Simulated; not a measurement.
Species: Al19N19H44 rod of 8 cages (charge 0, multiplicity 1).

These are PBE-D3(BJ)/def2-SVP run with values and carry that method's errors. No frequencies were computed at this level.

Input:
```yaml
crystal:
  periodic: [false, false, false]
  atoms:
    - { symbol: Al, position_ang: [-1.642118, 0.590686, -0.529145] }
    - { symbol: N, position_ang: [-2.742973, -0.567879, 0.595595] }
    - { symbol: N, position_ang: [-0.520963, -0.514751, -1.621091] }
    - { symbol: N, position_ang: [-0.497221, 1.678932, 0.600647] }
    - { symbol: Al, position_ang: [-3.813565, -1.603488, -0.501196] }
    - { symbol: Al, position_ang: [-1.629803, -1.64653, -2.693674] }
    - { symbol: Al, position_ang: [-1.6187, -1.664616, 1.667456] }
    - { symbol: Al, position_ang: [0.571242, -1.625293, -0.503482] }
    - { symbol: Al, position_ang: [0.548205, 0.556581, -2.712557] }
    - { symbol: Al, position_ang: [0.572714, 0.536736, 1.708302] }
    - { symbol: Al, position_ang: [0.58008, 2.752078, -0.507812] }
    - { symbol: N, position_ang: [-2.702571, -2.722745, -1.592571] }
    - { symbol: N, position_ang: [-0.5588, -2.699293, 0.621436] }
    - { symbol: N, position_ang: [-0.502221, -0.535361, 2.792782] }
    - { symbol: N, position_ang: [1.654514, -0.542786, 0.593115] }
    - { symbol: N, position_ang: [1.652044, 1.586485, -1.591169] }
    - { symbol: Al, position_ang: [-1.644622, -3.840621, -0.521388] }
    - { symbol: Al, position_ang: [2.704875, 0.579236, -0.483689] }
    - { symbol: N, position_ang: [-4.933616, -2.74148, 0.588859] }
    - { symbol: N, position_ang: [-2.745635, -2.739158, 2.77148] }
    - { symbol: N, position_ang: [1.636343, 1.660133, 2.784985] }
    - { symbol: N, position_ang: [1.63222, 3.836201, 0.601048] }
    - { symbol: Al, position_ang: [-3.823441, -3.798948, -2.653137] }
    - { symbol: Al, position_ang: [-3.856725, -3.838444, 1.708901] }
    - { symbol: Al, position_ang: [2.757396, 2.73126, -2.692264] }
    - { symbol: Al, position_ang: [2.742451, 2.749496, 1.650489] }
    - { symbol: N, position_ang: [-2.726977, -4.9158, 0.59549] }
    - { symbol: N, position_ang: [3.865148, 1.638033, 0.601627] }
    - { symbol: Al, position_ang: [-6.004342, -3.823309, -0.518911] }
    - { symbol: Al, position_ang: [2.757917, 4.974025, -0.513882] }
    - { symbol: N, position_ang: [-4.911342, -4.900062, -1.618267] }
    - { symbol: N, position_ang: [3.851433, 3.838625, -1.611875] }
    - { symbol: Al, position_ang: [-3.843907, -6.00045, -0.47517] }
    - { symbol: Al, position_ang: [4.935239, 2.738068, -0.473932] }
    - { symbol: N, position_ang: [3.827448, 3.835268, 2.807392] }
    - { symbol: N, position_ang: [3.840575, 6.04076, 0.60011] }
    - { symbol: Al, position_ang: [4.954198, 4.965104, 1.670889] }
    - { symbol: N, position_ang: [6.031241, 3.808153, 0.603296] }
    - { symbol: H, position_ang: [-2.533795, 1.420056, -1.395151] }
    - { symbol: H, position_ang: [-3.342391, 0.079623, 1.192884] }
    - { symbol: H, position_ang: [-1.156452, 2.271357, 1.204191] }
    - { symbol: H, position_ang: [-4.749935, -0.743453, -1.421259] }
    - { symbol: H, position_ang: [-0.751222, -2.558485, -3.595946] }
    - { symbol: H, position_ang: [-2.538866, -0.757884, -3.578018] }
    - { symbol: H, position_ang: [1.476269, -2.530908, -1.367303] }
    - { symbol: H, position_ang: [1.434936, -0.335945, -3.579885] }
    - { symbol: H, position_ang: [-0.352934, 1.435583, -3.599254] }
    - { symbol: H, position_ang: [-0.349469, 3.686717, -1.391312] }
    - { symbol: H, position_ang: [0.084378, -3.351949, 1.189222] }
    - { symbol: H, position_ang: [-1.12952, 0.065334, 3.404253] }
    - { symbol: H, position_ang: [0.058, -1.16335, 3.397706] }
    - { symbol: H, position_ang: [2.263621, -1.148696, 1.224107] }
    - { symbol: H, position_ang: [-0.746724, -4.743707, -1.383903] }
    - { symbol: H, position_ang: [3.619755, -0.373513, -1.380439] }
    - { symbol: H, position_ang: [-5.530622, -2.111244, 1.175352] }
    - { symbol: H, position_ang: [-3.300827, -2.106939, 3.420519] }
    - { symbol: H, position_ang: [-2.123719, -3.333998, 3.401832] }
    - { symbol: H, position_ang: [1.032542, 2.245978, 3.439084] }
    - { symbol: H, position_ang: [2.255797, 1.049357, 3.40217] }
    - { symbol: H, position_ang: [1.000285, 4.469242, 1.218941] }
    - { symbol: H, position_ang: [-2.930635, -4.735695, -3.598624] }
    - { symbol: H, position_ang: [-4.713177, -2.879591, -3.595252] }
    - { symbol: H, position_ang: [-4.736849, -4.733217, 2.585031] }
    - { symbol: H, position_ang: [3.646274, 1.858088, -3.600768] }
    - { symbol: H, position_ang: [1.831558, 3.623807, -3.610352] }
    - { symbol: H, position_ang: [-2.114948, -5.524076, 1.209334] }
    - { symbol: H, position_ang: [4.464395, 1.020568, 1.213326] }
    - { symbol: H, position_ang: [-6.871639, -2.939796, -1.377647] }
    - { symbol: H, position_ang: [-6.879435, -4.71583, 0.400922] }
    - { symbol: H, position_ang: [1.830062, 5.847377, -1.401427] }
    - { symbol: H, position_ang: [-5.54827, -5.498755, -2.21844] }
    - { symbol: H, position_ang: [4.418572, 4.455002, -2.192605] }
    - { symbol: H, position_ang: [-2.939066, -6.925856, -1.406469] }
    - { symbol: H, position_ang: [-4.727634, -6.911027, 0.400103] }
    - { symbol: H, position_ang: [5.830584, 1.862421, -1.389055] }
    - { symbol: H, position_ang: [3.213436, 4.459214, 3.392124] }
    - { symbol: H, position_ang: [4.455606, 3.217862, 3.380904] }
    - { symbol: H, position_ang: [3.223814, 6.653168, 1.232683] }
    - { symbol: H, position_ang: [4.417223, 6.645026, -0.033295] }
    - { symbol: H, position_ang: [5.833853, 5.835956, 2.590829] }
    - { symbol: H, position_ang: [6.64797, 3.233693, 1.190765] }
    - { symbol: H, position_ang: [6.631945, 4.464479, 0.001695] }
basis:
  gaussian: { orbitals: def2-svp }
hamiltonian:
  xc: pbe
  dispersion: d3bj
relax:
  max_steps: 150
  f_tol: 0.02
scf:
  lower_state_search: "off"
```

Output:

```
[...]
these checks for a lower state are left out or cut short: stability, starts, cluster_reference, orbital_swaps, neighbouring_geometries, increment
9487 factors; their error is unknown
mean field -154251.46443074 eV, -5668.6367624320 hartree, gradient 5.3e-6 eV, S^2 0.000000; 0 other end points of the search recorded, 0 dependent functions left out
reference -154251.46456323 eV, -5668.6367673007 hartree; 212, 212 occupied and 616, 616 virtual orbitals, 9487 factors
relax step  26: F+E_penalty+E_count = -154256.49787107 eV  Δ(F+E_penalty+E_count) = -9.581e-4 eV  max|allowed force component| = 1.062e-1 eV/Å  Δτ_max = 0.2000 Å  (20 SCF iters, accepted)
these checks for a lower state are left out or cut short: stability, starts, cluster_reference, orbital_swaps, neighbouring_geometries, increment
9487 factors; their error is unknown
mean field -154251.47480280 eV, -5668.6371435980 hartree, gradient 4.5e-6 eV, S^2 0.000000; 0 other end points of the search recorded, 0 dependent functions left out
reference -154251.47493529 eV, -5668.6371484669 hartree; 212, 212 occupied and 616, 616 virtual orbitals, 9487 factors
relax step  27: F+E_penalty+E_count = -154256.50597490 eV  Δ(F+E_penalty+E_count) = -8.104e-3 eV  max|allowed force component| = 4.871e-2 eV/Å  Δτ_max = 0.0445 Å  (22 SCF iters, accepted)
these checks for a lower state are left out or cut short: stability, starts, cluster_reference, orbital_swaps, neighbouring_geometries, increment
9487 factors; their error is unknown
mean field -154251.47567991 eV, -5668.6371758311 hartree, gradient 4.9e-6 eV, S^2 0.000000; 0 other end points of the search recorded, 0 dependent functions left out
reference -154251.47581240 eV, -5668.6371807000 hartree; 212, 212 occupied and 616, 616 virtual orbitals, 9487 factors
relax step  28: F+E_penalty+E_count = -154256.51338990 eV  Δ(F+E_penalty+E_count) = -7.415e-3 eV  max|allowed force component| = 5.160e-2 eV/Å  Δτ_max = 0.1911 Å  (21 SCF iters, accepted)
these checks for a lower state are left out or cut short: stability, starts, cluster_reference, orbital_swaps, neighbouring_geometries, increment
9487 factors; their error is unknown
mean field -154251.48026532 eV, -5668.6373443420 hartree, gradient 5.0e-6 eV, S^2 0.000000; 0 other end points of the search recorded, 0 dependent functions left out
reference -154251.48039798 eV, -5668.6373492172 hartree; 212, 212 occupied and 616, 616 virtual orbitals, 9487 factors
relax step  29: F+E_penalty+E_count = -154256.52191236 eV  Δ(F+E_penalty+E_count) = -8.522e-3 eV  max|allowed force component| = 9.113e-2 eV/Å  Δτ_max = 0.1957 Å  (21 SCF iters, accepted)
these checks for a lower state are left out or cut short: stability, starts, cluster_reference, orbital_swaps, neighbouring_geometries, increment
9487 factors; their error is unknown
mean field evaluation 224: about -154251.9583 eV, gradient 3.1e0 eV
mean field -154251.48405827 eV, -5668.6374837302 hartree, gradient 4.4e-6 eV, S^2 0.000000; 0 other end points of the search recorded, 0 dependent functions left out
reference -154251.48419102 eV, -5668.6374886089 hartree; 212, 212 occupied and 616, 616 virtual orbitals, 9487 factors
relax step  30: F+E_penalty+E_count = -154256.52692131 eV  Δ(F+E_penalty+E_count) = -5.009e-3 eV  max|allowed force component| = 7.382e-2 eV/Å  Δτ_max = 0.0730 Å  (22 SCF iters, accepted)
these checks for a lower state are left out or cut short: stability, starts, cluster_reference, orbital_swaps, neighbouring_geometries, increment
9487 factors; their error is unknown
mean field -154251.48534926 eV, -5668.6375311734 hartree, gradient 4.2e-6 eV, S^2 0.000000; 0 other end points of the search recorded, 0 dependent functions left out
reference -154251.48548196 eV, -5668.6375360501 hartree; 212, 212 occupied and 616, 616 virtual orbitals, 9487 factors
relax step  31: F+E_penalty+E_count = -154256.52938305 eV  Δ(F+E_penalty+E_count) = -2.462e-3 eV  max|allowed force component| = 5.480e-2 eV/Å  Δτ_max = 0.0330 Å  (22 SCF iters, accepted)
these checks for a lower state are left out or cut short: stability, starts, cluster_reference, orbital_swaps, neighbouring_geometries, increment
9487 factors; their error is unknown
mean field -154251.48697146 eV, -5668.6375907880 hartree, gradient 4.2e-6 eV, S^2 0.000000; 0 other end points of the search recorded, 0 dependent functions left out
reference -154251.48710412 eV, -5668.6375956631 hartree; 212, 212 occupied and 616, 616 virtual orbitals, 9487 factors
relax step  32: F+E_penalty+E_count = -154256.53091542 eV  Δ(F+E_penalty+E_count) = -1.532e-3 eV  max|allowed force component| = 2.383e-2 eV/Å  Δτ_max = 0.0160 Å  (23 SCF iters, accepted)
these checks for a lower state are left out or cut short: stability, starts, cluster_reference, orbital_swaps, neighbouring_geometries, increment
9487 factors; their error is unknown
mean field -154251.48746543 eV, -5668.6376089413 hartree, gradient 4.2e-6 eV, S^2 0.000000; 0 other end points of the search recorded, 0 dependent functions left out
reference -154251.48759809 eV, -5668.6376138163 hartree; 212, 212 occupied and 616, 616 virtual orbitals, 9487 factors
relax step  33: F+E_penalty+E_count = -154256.53163863 eV  Δ(F+E_penalty+E_count) = -7.232e-4 eV  max|allowed force component| = 1.674e-2 eV/Å  Δτ_max = 0.0259 Å  (23 SCF iters, accepted)
Total energy: -154256.53177128 eV, -5668.8229837621 hartree
Atom 0 at    -1.842941     0.603212    -0.784765 Å, force    -0.005303     0.002625     0.000037 eV/Å
Atom 1 at    -2.781137    -0.553453     0.526015 Å, force     0.004639    -0.001506     0.001308 eV/Å
Atom 2 at    -0.498828    -0.597672    -1.592527 Å, force     0.001576     0.003465     0.004128 eV/Å
Atom 3 at    -0.426169     1.636269     0.402053 Å, force     0.003447     0.000569    -0.009401 eV/Å
Atom 4 at    -4.057371    -1.673596    -0.555634 Å, force    -0.002136     0.001772     0.001440 eV/Å
Atom 5 at    -1.953682    -1.420378    -2.619343 Å, force     0.000259    -0.002671    -0.001019 eV/Å
Atom 6 at    -1.745763    -1.675924     1.563637 Å, force    -0.004972     0.000909     0.003548 eV/Å
Atom 7 at     0.600682    -1.750213    -0.617457 Å, force     0.001741    -0.001665     0.000640 eV/Å
Atom 8 at     0.506847     0.581101    -2.662567 Å, force     0.005084    -0.002556    -0.006087 eV/Å
Atom 9 at     0.542328     0.541683     1.524442 Å, force     0.004203    -0.003561     0.000698 eV/Å
Atom 10 at     0.695078     2.569804    -0.893371 Å, force     0.015153     0.007971    -0.013405 eV/Å
Atom 11 at    -2.848041    -2.732209    -1.580967 Å, force     0.000577    -0.001608    -0.000534 eV/Å
Atom 12 at    -0.589469    -2.723354     0.553689 Å, force    -0.001998    -0.002735    -0.000362 eV/Å
Atom 13 at    -0.625254    -0.469729     2.704525 Å, force    -0.001170    -0.002702    -0.002548 eV/Å
Atom 14 at     1.698282    -0.592171     0.620909 Å, force    -0.003984    -0.003097     0.010105 eV/Å
Atom 15 at     1.965108     1.340293    -1.623209 Å, force    -0.003358    -0.012756     0.007061 eV/Å
Atom 16 at    -1.696895    -3.912231    -0.668852 Å, force    -0.002065    -0.000425     0.002919 eV/Å
Atom 17 at     3.044277     0.278992    -0.510408 Å, force     0.003569    -0.003221    -0.003368 eV/Å
Atom 18 at    -4.949853    -2.914993     0.635823 Å, force     0.000782    -0.001536     0.001231 eV/Å
Atom 19 at    -2.743326    -2.784106     2.754212 Å, force     0.004409     0.000610    -0.000979 eV/Å
Atom 20 at     1.739011     1.577013     2.738715 Å, force    -0.006236     0.008515     0.005970 eV/Å
Atom 21 at     1.712183     3.678392     0.556091 Å, force    -0.008026     0.011429    -0.005537 eV/Å
Atom 22 at    -3.888940    -3.892252    -2.811886 Å, force     0.000469    -0.001728     0.001383 eV/Å
Atom 23 at    -3.949032    -4.097188     1.711422 Å, force    -0.001528    -0.001801    -0.001645 eV/Å
Atom 24 at     3.207492     2.309360    -2.666689 Å, force    -0.004872     0.015773     0.001134 eV/Å
Atom 25 at     2.866465     2.691107     1.590965 Å, force    -0.002359    -0.006005     0.003457 eV/Å
Atom 26 at    -2.766297    -4.974286     0.518332 Å, force     0.002163    -0.000407    -0.001369 eV/Å
Atom 27 at     4.036379     1.663451     0.568729 Å, force     0.001829     0.000874     0.004437 eV/Å
Atom 28 at    -6.224493    -3.989980    -0.494925 Å, force    -0.001146    -0.000212     0.000565 eV/Å
Atom 29 at     2.414441     4.887523    -0.774423 Å, force     0.002361    -0.016737    -0.006204 eV/Å
Atom 30 at    -4.959391    -4.980149    -1.580977 Å, force     0.001817     0.000486    -0.002135 eV/Å
Atom 31 at     3.800767     3.869442    -1.612634 Å, force     0.011030     0.002185     0.005243 eV/Å
Atom 32 at    -3.917229    -6.242700    -0.546617 Å, force    -0.000354     0.000883     0.001548 eV/Å
Atom 33 at     5.097103     2.710274    -0.726057 Å, force     0.003941     0.003703    -0.004105 eV/Å
Atom 34 at     3.866452     3.891453     2.767494 Å, force     0.000285    -0.001701     0.003856 eV/Å
Atom 35 at     3.575751     6.043500     0.558349 Å, force    -0.012274     0.008881    -0.010492 eV/Å
Atom 36 at     4.854552     5.256485     1.730652 Å, force     0.007343    -0.003272     0.004800 eV/Å
Atom 37 at     5.902303     4.153573     0.588715 Å, force    -0.000498     0.000593     0.003526 eV/Å
Atom 38 at    -2.700586     1.967209    -0.922296 Å, force    -0.001126    -0.000822    -0.000203 eV/Å
Atom 39 at    -3.391568     0.089934     1.055592 Å, force    -0.001011    -0.002516    -0.000683 eV/Å
Atom 40 at    -1.053897     2.306752     0.872856 Å, force     0.002351     0.002163    -0.000951 eV/Å
Atom 41 at    -5.142424    -0.658446    -1.136489 Å, force     0.001289     0.001286     0.000801 eV/Å
Atom 42 at    -1.667984    -1.626644    -4.172752 Å, force    -0.000380     0.001453     0.000811 eV/Å
Atom 43 at    -2.885347    -0.058225    -2.218380 Å, force    -0.004234     0.004369     0.000658 eV/Å
Atom 44 at     1.691514    -2.632248    -1.384209 Å, force     0.001484     0.002292     0.000140 eV/Å
Atom 45 at     0.786979     0.392675    -4.214248 Å, force     0.000327    -0.001385     0.001340 eV/Å
Atom 46 at    -0.412803     2.011005    -2.266337 Å, force    -0.008387     0.000847     0.011001 eV/Å
Atom 47 at     0.894985     3.970251    -1.787178 Å, force    -0.011356     0.002052     0.005799 eV/Å
Atom 48 at    -0.043010    -3.407230     1.102684 Å, force     0.000132     0.000216    -0.002044 eV/Å
Atom 49 at    -1.258498     0.138629     3.247076 Å, force    -0.000516    -0.000486     0.000766 eV/Å
Atom 50 at    -0.111095    -1.022080     3.408161 Å, force     0.000809     0.001534    -0.001080 eV/Å
Atom 51 at     2.196710    -1.271853     1.219321 Å, force    -0.002181    -0.000038    -0.004939 eV/Å
Atom 52 at    -0.558436    -4.709159    -1.460540 Å, force     0.000212     0.000820    -0.001713 eV/Å
Atom 53 at     4.125447    -0.819814    -0.918022 Å, force     0.000598     0.002179     0.002436 eV/Å
Atom 54 at    -5.619341    -2.374605     1.210704 Å, force     0.000428     0.000182    -0.000300 eV/Å
Atom 55 at    -3.400046    -2.288844     3.376592 Å, force     0.000089    -0.000490    -0.000315 eV/Å
Atom 56 at    -2.182550    -3.375731     3.386102 Å, force     0.000247     0.000131     0.000251 eV/Å
Atom 57 at     1.198798     2.157238     3.400037 Å, force     0.001102    -0.004882    -0.000612 eV/Å
Atom 58 at     2.279374     0.926740     3.330905 Å, force     0.003470     0.002988    -0.003088 eV/Å
Atom 59 at     0.957085     4.123100     1.101467 Å, force     0.002121     0.003720     0.005845 eV/Å
Atom 60 at    -2.823771    -4.859312    -3.548007 Å, force    -0.001053     0.002522    -0.000898 eV/Å
Atom 61 at    -4.825481    -2.925780    -3.705364 Å, force    -0.000213     0.001448    -0.000004 eV/Å
Atom 62 at    -4.587789    -4.872236     2.957119 Å, force     0.000374    -0.001610     0.000193 eV/Å
Atom 63 at     4.587869     1.493662    -2.124973 Å, force     0.004335    -0.006720     0.001584 eV/Å
Atom 64 at     3.080831     2.579228    -4.227249 Å, force     0.003895    -0.001084    -0.004415 eV/Å
Atom 65 at    -2.158509    -5.641102     1.023974 Å, force    -0.000307    -0.000074    -0.001377 eV/Å
Atom 66 at     4.720506     1.126187     1.127413 Å, force    -0.003198    -0.000693    -0.002501 eV/Å
Atom 67 at    -7.103398    -2.956218    -1.364579 Å, force     0.001304     0.000001     0.000968 eV/Å
Atom 68 at    -7.014360    -4.928695     0.559984 Å, force     0.000130    -0.000126     0.000377 eV/Å
Atom 69 at     1.768596     6.201310    -1.427150 Å, force    -0.000155     0.005688     0.000709 eV/Å
Atom 70 at    -5.541413    -5.559006    -2.214510 Å, force    -0.001043    -0.001228     0.000796 eV/Å
Atom 71 at     4.282085     4.489810    -2.286360 Å, force     0.002351    -0.003170    -0.000674 eV/Å
Atom 72 at    -2.938545    -7.179150    -1.418262 Å, force    -0.000252     0.000901    -0.001141 eV/Å
Atom 73 at    -4.819140    -6.959121     0.592482 Å, force    -0.000266    -0.001343    -0.000946 eV/Å
Atom 74 at     6.593035     2.271738    -1.117981 Å, force    -0.000314    -0.000620    -0.000513 eV/Å
Atom 75 at     3.251635     4.373727     3.442672 Å, force    -0.002073    -0.000980    -0.001757 eV/Å
Atom 76 at     4.551144     3.398622     3.363992 Å, force    -0.000844     0.003900     0.002193 eV/Å
Atom 77 at     2.881750     6.628261     1.052045 Å, force     0.004684    -0.003193    -0.003189 eV/Å
Atom 78 at     4.030992     6.730762    -0.065750 Å, force    -0.003897    -0.004735    -0.000681 eV/Å
Atom 79 at     5.604410     6.224068     2.760197 Å, force     0.000630    -0.001247     0.001557 eV/Å
Atom 80 at     6.652895     3.643285     1.081637 Å, force    -0.003457    -0.000105    -0.002892 eV/Å
Atom 81 at     6.440446     4.725802    -0.083578 Å, force    -0.000497    -0.002485    -0.001150 eV/Å
Dipole moment:     4.594643     4.669025     5.518237 e Å
Checks for a lower state left out: stability, starts, cluster_reference, orbital_swaps, neighbouring_geometries, increment
```

Cost: around 90 core-minutes (rough).
